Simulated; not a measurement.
Reactions of CH7GaOSi, SMILES `O[SiH2][CH2][GaH2]`.

Calculated with an electronic-structure code (gas phase, PBE0-D4/def2-TZVP geometries, no zero-point term in ΔE). CCSD(T)/CBS adds triple-zeta CCSD(T) − MP2 to the extrapolated MP2 energy (def2 sets, frozen cores). This one scheme is used for every species. Functionals use def2-TZVPP. def2 core potentials past Kr. For Ga, Se, Te outer-core shells are correlated without core-valence functions, which leaves a few kJ/mol of doubt a bond. Scalar relativity is left out up to krypton. One conformer a species, not always the lowest. Close contacts that the SMILES don't draw, and that count in the energies: Ga···O 2.24 Å in `O[SiH2][CH2][GaH2]`; Ga···O 2.32 Å in `C[CH](O)[GaH2]`; Ga···O 2.10 Å in `[CH3][Al]([OH])[Se][GaH2]`.

```tsv
reaction	MP2/CBS(def2) (kJ/mol)	r2SCAN-D4 (kJ/mol)	HF/CBS(def2) (kJ/mol)	ωB97X-V (kJ/mol)	CCSD(T)/CBS(def2) (kJ/mol)
`O[SiH2][CH2][GaH2]` + `N#CO` → `N#C[O][GaH2]` + `C[SiH2]O`	-75	-81	-111	-81	-74
`O[SiH2][CH2][GaH2]` + `BO` → `B[O][GaH2]` + `C[SiH2]O`	-29	-36	-67	-38	-31
`O[SiH2][CH2][GaH2]` + `CCO` → `C[CH](O)[GaH2]` + `C[SiH2]O`	58	53	66	58	57
`O[SiH2][CH2][GaH2]` + `[CH3][Al]([OH])[SeH]` → `[CH3][Al]([OH])[Se][GaH2]` + `C[SiH2]O`	-129	-130	-138	-125	-126
`O[SiH2][CH2][GaH2]` + `CB[TeH]` → `C[B]([GaH2])[TeH]` + `C[SiH2]O`	39	37	36	39	36
`O[SiH2][CH2][GaH2]` + `N=CO` → `O/C=[N]/[GaH2]` + `C[SiH2]O`	-11	-13	-29	-11	-9
`O[SiH2][CH2][GaH2]` + H₂Te → `O[SiH2]C[TeH]` + `[GaH3]`	54	62	51	59	57
`O[SiH2][CH2][GaH2]` + `O[SiH3]` → `O[SiH2][SiH2]O` + `[CH3][GaH2]`	64	52	52	51	57
`O[SiH2][CH2][GaH2]` + `N[SiH](O)O` → `O[SiH2]N[SiH](O)O` + `[CH3][GaH2]`	-40	-40	-57	-42	-40
`O[SiH2][CH2][GaH2]` + `N[SiH2][AlH2]` → `O[SiH2]N[SiH2][AlH2]` + `[CH3][GaH2]`	-35	-33	-55	-35	-35
```

Largest T1 diagnostic: 0.016, for `O/C=[N]/[GaH2]`.

Wall-clock times of runs on species here (3 to 13 atoms): PBE0-D4/def2-TZVPP single point (24 runs), 0.25 to 7 s each on 2 to 4 threads, plus one NVIDIA H100 GPU for 2 of the runs; PBE0-D4/def2-TZVP vibrational analysis (22 runs), 1.5 s to 3.2 min each on 2 to 4 threads, plus one NVIDIA H100 GPU for 4 of the runs. They ran on various AMD EPYC, Arm Neoverse and Intel Xeon processors (where recorded). Some hosts and some GPUs were shared, and the program was a development build.
